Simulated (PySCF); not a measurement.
C3H10BNO (SMILES CCB(N)OC), singlet, geometry from GFN2-xTB.

Here is a job for PySCF.
```python
from pyscf import gto, scf, dft

mol = gto.M(
    atom='''
B     0.208259    0.142204    0.156050
C    -0.008403   -1.161388    1.060578
C    -1.490415   -1.494214    1.263146
H     0.450695   -1.024813    2.042162
H     0.478769   -2.019775    0.598277
H    -1.968989   -1.681346    0.304956
H    -2.008441   -0.667425    1.744824
H    -1.608475   -2.380525    1.884489
O     0.676853   -0.052489   -1.105040
C     0.900090    0.989552   -2.018352
H     1.643053    1.698733   -1.638060
H     1.275314    0.544088   -2.941208
H    -0.026032    1.532069   -2.236265
N    -0.093893    1.412051    0.672369
H    -0.439945    1.549357    1.604075
H    -0.002453    2.270472    0.158009
''',
    basis='def2-svpd',
    charge=0,
    spin=0,
    verbose=4,
    max_memory=1800,
)

mf = dft.RKS(mol)
mf.xc = 'r2scan'
mf = mf.density_fit(auxbasis='def2-universal-jkfit')
mf.kernel()
```

Question: What does this run give for the number of basis functions, total energy, dipole moment, HOMO-LUMO gap, nuclear repulsion energy, Mulliken (on the basis functions themselves) charges in atom order?

Answer: 
The number of basis functions comes out as 203. The total energy is -274.9072 Eh and the dipole moment comes out as 2.22 D. The HOMO-LUMO gap comes out as 6.89 eV and the nuclear repulsion energy comes out as 236.1889 Eh. The Mulliken (on the basis functions themselves) charges in atom order is B1 0.70, C2 -0.29, C3 0.44, H4 -0.02, H5 -0.14, H6 -0.03, H7 -0.03, H8 -0.06, O9 -0.92, C10 0.81, H11 -0.02, H12 -0.27, H13 -0.01, N14 -0.19, H15 -0.02, H16 0.03. The basis has diffuse functions, which make Mulliken charges unreliable: the clearly positive charge on C3, a methyl carbon bonded only to carbon and hydrogen, is an artefact of the partition. C10 is bonded to oxygen, so its C–O bond is truly polar, but the size of its charge is no measure of that.
